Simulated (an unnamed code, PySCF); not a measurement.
Molecule: CHO, net charge 0, doublet state. SMILES: [O][CH]
Geometry: optimised at B3LYP-D3(BJ)/def2-TZVP (unnamed code).

Dipole moments at this geometry, in debye (magnitudes).

| level | program | dipole (D) |
|---|---|---|
| HF/def2-TZVPD | PySCF | 2.12 |
| PBE/def2-TZVPD | PySCF | (withheld) |
| BLYP/def2-TZVPD | unnamed code | 1.49 |
| revPBE/def2-TZVPD | unnamed code | 1.46 |
| B97M-V/def2-TZVPD | unnamed code | 1.51 |
| BHLYP/def2-TZVPD | unnamed code | 1.83 |
| TPSSh/def2-TZVPD | PySCF | 1.59 |
| PW6B95/def2-TZVPD | PySCF | 1.65 |
| M06-2X/def2-TZVPD | PySCF | 1.73 |
| MN15/def2-TZVPD | PySCF | 1.68 |
| HSE06/def2-TZVPD | unnamed code | 1.64 |
| LC-wPBE/def2-TZVPD | unnamed code | 1.74 |
| wB97M-V/def2-TZVPD | unnamed code | 1.66 |
| CCSD(T)/aug-cc-pVDZ | unnamed code | (withheld) |

**Question.** Complete the blanks.

**Answer.** 
- PBE/def2-TZVPD, dipole (D): 1.48
- CCSD(T)/aug-cc-pVDZ, dipole (D): 1.57
